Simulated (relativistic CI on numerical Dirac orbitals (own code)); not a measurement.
## Radial parameters of Db19+

Computed by Dirac-Coulomb-Breit CI, separate exchange-only KLI orbitals for each configuration, QED by a radiative potential, unscaled Slater integrals (own radial code, finite nucleus).

Slater integrals F^k, G^k are unscaled and averaged over j, outside the closed core [Kr] 4d10 4f14 5p6 5d10; ζ comes from projecting the Hamiltonian with its Breit term on Σ l·s of the shell.

- 5s²5f⁶6s²: F^2(5f,5f) = 139250, F^4(5f,5f) = 94237, F^6(5f,5f) = 70625, ζ(5f) = 9843.1 cm⁻¹; <r>(5f) = 0.7369, <r^2>(5f) = 0.6187 (bohr units).
- 5s²5f⁸: F^2(5f,5f) = 138210, F^4(5f,5f) = 93498, F^6(5f,5f) = 70044, ζ(5f) = 9536.9 cm⁻¹; <r>(5f) = 0.743, <r^2>(5f) = 0.6288 (bohr units).
- 5s²5f⁷6s: F^2(5f,5f) = 138720, F^4(5f,5f) = 93853, F^6(5f,5f) = 70322, ζ(5f) = 9689.5, G^3(5f,6s) = 56088 cm⁻¹; <r>(5f) = 0.7401, <r^2>(5f) = 0.6239, <r>(6s) = 0.9623, <r^2>(6s) = 1.026 (bohr units).

Averages of the first 8 configurations, taken without configuration mixing, which lowers the lowest level and can move excited configurations by several eV; other configurations of the list can lie among them:

```json
{"Configuration": "5s²5f⁶6s²", "Parity": "even", "States": "3003", "Average energy above the lowest level (eV)": "20.8"}
{"Configuration": "5s²5f⁸", "Parity": "even", "States": "3003", "Average energy above the lowest level (eV)": "79.8"}
{"Configuration": "5s²5f⁷6s", "Parity": "odd", "States": "6864", "Average energy above the lowest level (eV)": "49.2"}
{"Configuration": "5s²5f⁵6s²7s", "Parity": "odd", "States": "4004", "Average energy above the lowest level (eV)": "174.6"}
{"Configuration": "5s²5f⁴6s²7s²", "Parity": "even", "States": "1001", "Average energy above the lowest level (eV)": "337.0"}
{"Configuration": "5s²5f⁵6s²8s", "Parity": "odd", "States": "4004", "Average energy above the lowest level (eV)": "261.7"}
{"Configuration": "5s²5f⁶7s²", "Parity": "even", "States": "3003", "Average energy above the lowest level (eV)": "385.3"}
{"Configuration": "5f⁸6s²", "Parity": "even", "States": "3003", "Average energy above the lowest level (eV)": "1175.9"}
```

The calculation behind this took 1.1 s on one thread (processor not recorded).
